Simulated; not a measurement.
Reactions of CH7AlBN, SMILES `[CH3][AlH][BH]N`.

Calculated with an electronic-structure code (gas phase, PBE0-D4/def2-TZVP geometries, no zero-point term in ΔE). CCSD(T)/CBS is the MP2 limit (def2-TZVPP, def2-QZVPP) plus CCSD(T) − MP2 in def2-TZVPP, frozen cores. This one scheme is used for every species. For Ge, Se outer-core shells are correlated without core-valence functions, which leaves a few kJ/mol of doubt a bond. Scalar relativity is left out up to krypton. Each species was taken in one conformer, which may not be the lowest. Close contacts that the SMILES don't draw, and that count in the energies: H···Al 1.94 Å in `B[Se][AlH][CH3]`.

Problem. Order these by ΔE at CCSD(T)/CBS, lowest first. (Best estimate.)
A. `[CH3][AlH][BH]N` + `N=CO` → `N=C(O)BN` + `[CH3][AlH2]`
B. `[CH3][AlH][BH]N` + `C#CO` → `C#C[O][AlH][CH3]` + `BN`
C. `[CH3][AlH][BH]N` + `CCN` → `CCNBN` + `[CH3][AlH2]`
D. `[CH3][AlH][BH]N` + `[CH3][AlH][OH]` → `[CH3][AlH][O]BN` + `[CH3][AlH2]`
E. `[CH3][AlH][BH]N` + GeH₄ → `[CH3][AlH][GeH3]` + `BN`
F. `[CH3][AlH][BH]N` + HCl → `[CH3][AlH][Cl]` + `BN`
G. `[CH3][AlH][BH]N` + `O=C(S)BF` → `NBBF` + `[CH3][AlH][C](=O)S`
H. `[CH3][AlH][BH]N` + `B[SeH]` → `B[Se][AlH][CH3]` + `BN`

Solution. F (-2.19 eV), B (-2.09 eV), H (-1.75 eV), D (-1.55 eV), C (-1.34 eV), E (-0.69 eV), A (-0.55 eV), G (-0.18 eV).

Largest T1 diagnostic: 0.017, for `O=C(S)BF`.

Wall-clock times of runs on species here (2 to 14 atoms): PBE0-D4/def2-TZVPP single point (20 runs), 0.2 to 6 s each; PBE0-D4/def2-TZVP vibrational analysis (16 runs), 1.5 s to 4.4 min each. They ran on 2 to 4 threads of various Arm Neoverse and Intel Xeon processors (where recorded). Some hosts were shared, and the program was a development build.
